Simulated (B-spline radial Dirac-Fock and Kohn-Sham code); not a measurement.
**Bh³⁰⁺: scattering cross sections and density moments**

System: the Bh³⁰⁺ ion, [Xe] 4f14 5d9 (predicted ground configuration).

Model: Dirac-Fock orbitals of the configuration average with a finite nucleus. Program: an atomic code on a B-spline grid.

```
Sum of ⟨r⟩                          : 20.63 bohr
Sum of ⟨r²⟩                         : 8.963 bohr²
Sum of ⟨1/r⟩                        : 1025.6 per bohr
Langevin diamagnetic susceptibility : -7.10 × 10⁻⁶ cm³/mol
Lamb shielding (α²/3)Σ⟨1/r⟩         : 18200 ppm
```

Coherent scattering is the Thomson cross section weighted by f₀², without anomalous dispersion; incoherent scattering is Klein-Nishina weighted by S. The Lamb formula is the non-relativistic shielding expression. Electron correlation is left out. A dash stands where the photon energy is too low for the impulse approximation behind that column.

| hν (keV) | coherent (b) | incoherent (b) | incoherent per electron (b) |
| --- | --- | --- | --- |
| 1 | 3922 | – | – |
| 5 | 3463 | – | – |
| 8.0478 | 2911 | 4.961 | 0.0644 |
| 17.4793 | 1600 | 12.28 | 0.159 |
| 30 | 855.8 | 18.61 | 0.242 |
| 100 | 144.5 | 28.25 | 0.367 |
| 200 | 44.90 | 27.21 | 0.353 |
| 500 | 8.632 | 21.20 | 0.275 |

Incoherent scattering overtakes coherent scattering between 200 and 500 keV.

Values without a named source are computed, but for edge energies of neutral atoms, which are taken from tables.
